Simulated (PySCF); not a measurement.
These 7 structures share the formula C8H18N2. Level of theory: PBE0-D3(BJ)/def2-SVP geometry optimisation, gas phase (PySCF 2.14.0). One conformer each; no zero-point energy, no entropy. No frequencies were run at this level. Point groups hold within 0.08 Å.

Question: Order them by energy at this level, lowest first, and give relative energies in kcal/mol.
A. `[CH3:1][NH:2][N:3]([CH:4]1[CH2:5][CH2:6]1)[C:7]([CH3:8])([CH3:9])[CH3:10]` with C1–N2–N3–C4 -97°, N2–N3–C4–C5 75°
B. `[CH3:1][CH:2]([CH3:3])/[CH:4]=[N:5]\[NH:6][C:7]([CH3:8])([CH3:9])[CH3:10]` with C1–C2–C4–N5 -73°, C4–N5–N6–C7 -161°
C. `[CH3:1][CH2:2][C@H:3]([CH3:4])[N:5]([NH:6][CH3:7])[CH:8]1[CH2:9][CH2:10]1` with C1–C2–C3–C4 -171°, C2–C3–N5–N6 69°, C3–N5–N6–C7 -141°, C3–N5–C8–C9 142°
D. `[CH3:1][NH:2][N:3]([CH2:4][CH:5]([CH3:6])[CH3:7])[CH:8]1[CH2:9][CH2:10]1` with C1–N2–N3–C4 -148°, N2–N3–C4–C5 67°, N3–C4–C5–C6 -173°, N2–N3–C8–C9 -87°
E. `[CH2:1]=[N:2][N:3]([CH2:4][CH2:5][CH3:6])[C:7]([CH3:8])([CH3:9])[CH3:10]` with C1–N2–N3–C4 10°, N2–N3–C4–C5 -88°, N3–C4–C5–C6 176°
F. `[CH3:1]/[C:2](=[N:3]\[N:4]([CH3:5])[CH3:6])[C:7]([CH3:8])([CH3:9])[CH3:10]` with C2–N3–N4–C5 -77°
G. `[CH3:1][CH2:2][C@@H:3]([CH3:4])[N:5]1[CH2:6][CH2:7][CH2:8][N:9]1[CH3:10]` with C1–C2–C3–C4 175°, C2–C3–N5–C6 -62°, C3–N5–C6–C7 -143°, N5–C6–C7–C8 31°, C6–C7–C8–N9 -38°, C7–C8–N9–C10 -90°

Answer: B (0.0), G (5.3), E (9.5), F (9.7), C (22.8), D (23.3), A (24.4).

As drawn, the lowest has a C=N bond, which the highest lacks; the highest has a three-membered ring, which the lowest lacks. Neighbours under 2.5 kcal/mol apart (C=NN(CCC)C(C)(C)C and C/C(=N\N(C)C)C(C)(C)C; CC[C@H](C)N(NC)C1CC1 and CNN(CC(C)C)C1CC1; CNN(CC(C)C)C1CC1 and CNN(C1CC1)C(C)(C)C) can change places with a better method, another conformer or zero-point energy.

```tsv
SMILES	E (Eh)	E rel (kcal/mol)	dipole (D)	point group	A, B, C (MHz)
CC(C)/C=N\NC(C)(C)C	-424.37140	0.0	1.74	C1	2558, 625.0, 598.7
CC[C@@H](C)N1CCCN1C	-424.36294	5.3	1.00	C1	1911, 948.8, 907.1
C=NN(CCC)C(C)(C)C	-424.35634	9.5	1.85	C1	1733, 931.1, 727.5
C/C(=N\N(C)C)C(C)(C)C	-424.35594	9.7	1.30	C1	2207, 798.1, 725.9
CC[C@H](C)N(NC)C1CC1	-424.33514	22.8	1.23	C1	1476, 997.0, 909.8
CNN(CC(C)C)C1CC1	-424.33431	23.3	1.36	C1	1828, 839.6, 700.5
CNN(C1CC1)C(C)(C)C	-424.33257	24.4	1.07	C1	1582, 1205, 855.5
```

Question: How do the relative energies change in single points at PBE0/pcSseg-1 (no added dispersion term) on the same geometries?

Answer: 
```
               SMILES  PBE0-D3(BJ)/def2-SVP (kcal/mol)  PBE0/pcSseg-1 (kcal/mol)  shift
  CC(C)/C=N\NC(C)(C)C                              0.0                       0.0    0.0
  CC[C@@H](C)N1CCCN1C                              5.3                       7.8   +2.5
    C=NN(CCC)C(C)(C)C                              9.5                      10.9   +1.4
C/C(=N\N(C)C)C(C)(C)C                              9.7                       9.2   -0.5
 CC[C@H](C)N(NC)C1CC1                             22.8                      25.1   +2.3
     CNN(CC(C)C)C1CC1                             23.3                      25.0   +1.7
   CNN(C1CC1)C(C)(C)C                             24.4                      26.5   +2.1
```

Each column counts from its own lowest isomer. The lowest isomer stays, but the order above it changes; the largest shift is 2.5 kcal/mol.

Question: As an exercise, what shares would exp(−E/RT) give at 1000 K from these electronic energies alone (no entropy, no degeneracies)?

Answer: RT = 1.987 kcal/mol: CC(C)/C=N\NC(C)(C)C 92.1 %, CC[C@@H](C)N1CCCN1C 6.4 %, C=NN(CCC)C(C)(C)C 0.8 %, C/C(=N\N(C)C)C(C)(C)C 0.7 %, CC[C@H](C)N(NC)C1CC1 under 0.1 %, CNN(CC(C)C)C1CC1 under 0.1 %, CNN(C1CC1)C(C)(C)C under 0.1 %.

Wall-clock times with 28 atoms in the input: PBE0/pcSseg-1 NMR shielding (7 runs), 57 s to 2 min each; PBE0-D3(BJ)/def2-SVP geometry optimisation (7 runs), 4.3 to 12 min each. They ran on one thread of various AMD EPYC and Arm Neoverse processors. Each time covers all that its run computed. The hosts were shared with other jobs, which can slow a run.
